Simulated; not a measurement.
Start from `NC(=O)CCl` and change one atom or group to get `NC(=O)[SiH2]Cl`.

PBE0-D4/def2-TZVP geometries, multiplicity 1. Each molecule was computed in one conformer, which needn't be the lowest.

| property | `NC(=O)CCl` |
| --- | --- |
| HOMO energy (PBE/def2-TZVPP) / eV | -6.08 |
| HOMO–LUMO gap (ωB97M-V/def2-TZVPP) / eV | 12.45 |
| LUMO energy (PBE/def2-TZVPP) / eV | -0.69 |
| HOMO energy (ωB97M-V/def2-TZVPP) / eV | -10.06 |
| HOMO energy (PBE0/def2-TZVPP) / eV | -7.68 |
| LUMO energy (ωB97M-V/def2-TZVPP) / eV | 2.39 |

Problem. What does the change do to each property? (Estimate.)

Solution. The program gave:
| property | `NC(=O)[SiH2]Cl` | shift |
| --- | --- | --- |
| HOMO energy (PBE/def2-TZVPP) / eV | -5.89 | 0.19 |
| HOMO–LUMO gap (ωB97M-V/def2-TZVPP) / eV | 11.31 | -1.14 |
| LUMO energy (PBE/def2-TZVPP) / eV | -1.54 | -0.85 |
| HOMO energy (ωB97M-V/def2-TZVPP) / eV | -9.67 | 0.39 |
| HOMO energy (PBE0/def2-TZVPP) / eV | -7.36 | 0.32 |
| LUMO energy (ωB97M-V/def2-TZVPP) / eV | 1.64 | -0.75 |

With PBE0 the HOMO rises by 0.32 eV and the LUMO falls by 0.94 eV, so the gap narrows by about 1.26 eV. PBE moves the HOMO by 0.19 eV and ωB97M-V by 0.39 eV.

Positive LUMOs are unbound, so they and the gaps depend on the basis.

Wall-clock times of runs on species here (9 atoms): PBE0-D4/def2-TZVPP single point (2 runs), 3.2 to 4.4 s each on 2 to 4 threads; PBE0-D4/def2-TZVP vibrational analysis, 3.4 min on 2 threads. The processor was Arm Neoverse V1. The hosts were shared, so the times are rough. The program was a development build.
